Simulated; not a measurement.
Values are calculated unless marked as measured or tabulated.
Isoelectronic series with 16 electrons, all held in the configuration [Ne] 3s2 3p4, which need not be the ground one along the series. Level of theory: Dirac Kohn-Sham, BLYP, spin-unpolarised, spherical densities, finite nucleus; open shells fill j = l - 1/2 first; Fermi nuclear charge, rms radius of each element as measured or else 0.836 A^(1/3) + 0.57 fm (a radial shooting solver on a logarithmic mesh with Libxc functionals). Total energies (hartree) and mean radii <r> (bohr):

ion,E (hartree),3p3/2,3p1/2,3s1/2
S,-399.23387,2.084,2.073,1.691
Sc5+,-756.56213,1.056,1.051,1.009
Fe10+,-1233.98226,0.7302,0.7247,0.7241
Ga15+,-1833.06840,0.5608,0.5550,0.5652
Kr20+,-2556.09053,0.4558,0.4495,0.4631
Nb25+,-3405.91920,0.3839,0.3770,0.3916
Pd30+,-4386.06076,0.3315,0.3240,0.3385
Sb35+,-5500.74511,0.2915,0.2834,0.2974
Ba40+,-6755.0218,0.2600,0.2512,0.2646
Pm45+,-8154.9167,0.2345,0.2249,0.2377
Dy50+,-9707.5520,0.2133,0.2030,0.2152
Lu55+,-11421.5467,0.1955,0.1844,0.1960
Os60+,-13307.2405,0.1803,0.1684,0.1794
Tl65+,-15377.0058,0.1672,0.1543,0.1648
Rn70+,-17645.6249,0.1557,0.1419,0.1519
Pa75+,-20132.5149,0.1455,0.1307,0.1403
Cm80+,-22859.9961,0.1365,0.1206,0.1298
Md85+,-25857.8974,0.1284,0.1113,0.1202
Sg90+,-29163.6471,0.1212,0.1027,0.1113

Cost: 19 timed runs behind this needed 0.05 to 0.06 s of wall time each (median 0.05 s), on one thread (processor not recorded).
